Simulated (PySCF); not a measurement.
Computed magnetic data of one metal complex (SC-NEVPT2 in the d shell, PySCF, with spin-orbit coupling):

```csv
T / K,χT / cm³ K mol⁻¹,μeff / μB
2,3.983,5.64
5,3.995,5.65
10,4.014,5.67
20,4.053,5.69
30,4.093,5.72
50,4.171,5.78
75,4.267,5.84
100,4.355,5.90
150,4.489,5.99
200,4.566,6.04
250,4.601,6.07
300,4.609,6.07
```

Powder magnetisation at 2 K: 1.53 μB at 0.5 T, 2.26 μB at 1 T, 2.67 μB at 2 T, 2.77 μB at 3 T, 2.82 μB at 5 T, 2.83 μB at 7 T.

Which of these complexes, all computed at model or optimised geometries, gave the data?
A. V(SH)2 (d3, linear)
B. [Co(NCH)6]2+ (d7, octahedral)
C. [VF5]3- (d3, trigonal bipyramidal)
D. Co(SH)2 (d7, linear)

D. Co(SH)2 (d7, linear) has NEVPT2: 2S+1 = 4, 6.07 μB at 300 K, 5.67 μB at 10 K, 2.83 μB at 7 T. The others: [VF5]3- (d3, trigonal bipyramidal) has NEVPT2: 2S+1 = 4, 3.84 μB at 300 K, 3.75 μB at 10 K, 2.81 μB at 7 T; [Co(NCH)6]2+ (d7, octahedral) has NEVPT2: 2S+1 = 4, 5.31 μB at 300 K, 3.93 μB at 10 K, 2.33 μB at 7 T; V(SH)2 (d3, linear) has NEVPT2: 2S+1 = 4, 3.69 μB at 300 K, 1.85 μB at 10 K, 0.92 μB at 7 T.

On Co(SH)2: 4Bg (63 cm⁻¹) lies within 300 cm⁻¹ of 4Ag at NEVPT2 level, inside the method's error: their order is undecided, and g values and low-temperature moments can hang on it.

Time and hardware: 4 timed runs behind this (inputs of 5 to 19 atoms) needed 4.4 to 55 s of wall time each, on one thread of Arm Neoverse V1 or Arm Neoverse V2. The hosts were shared with other jobs.
